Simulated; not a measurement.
The numbers below are computed, except where a source is named.
Question: Excited configurations of At IV: one electron is placed in a higher orbital outside [Hg] 6p1. The ground configuration is [Hg] 6p2. Level of theory: scalar-relativistic Kohn-Sham, PBEsol, spin-polarised, spherical densities, finite nucleus; open shells are filled with parallel spins first (spin-orbit coupling, left out, can overturn this in heavy ions); Fermi nuclear charge, rms radius 5.5391 fm (a radial shooting solver on a logarithmic mesh with Libxc functionals). Excitation = E - E(ground); binding = E(ion) - E, where the ion is the core of charge +4; n* = 4/sqrt(2 binding) in atomic units, and the quantum defect is n - n*.

outer orbital  excitation (eV)  binding (eV)     n*  quantum defect  eigenvalue (eV)  <r> (bohr)
5f                      19.290        18.564  3.424           1.576          -14.542       2.694
6d                      15.329        22.525  3.109           2.891          -19.302       3.125
7s                      15.570        22.284  3.126           3.874          -19.903       3.817
7p                      20.012        17.842  3.493           3.507          -15.927       4.552
7d                      25.117        12.737  4.134           2.866          -11.280       5.973

Estimate the row for 7f.

Answer: excitation (eV) 30.069; binding (eV) 7.785; n* 5.288; quantum defect 1.712; eigenvalue (eV) -6.832; <r> (bohr) 9.271. The Delta-SCF ionisation energy is 37.854 eV (NIST Atomic Spectra Database: 39.650 eV, semi-empirical). Self-interaction in the functional shifts the binding energies and quantum defects, so they are the method's values and not measured ones. Open shells are spherical and high-spin; term and fine-structure splittings are not resolved. Spin-orbit splitting is averaged out at the scalar-relativistic level.

Cost: 8 timed runs behind this needed 0.31 to 0.37 s of wall time each (median 0.34 s), on one thread (processor not recorded).
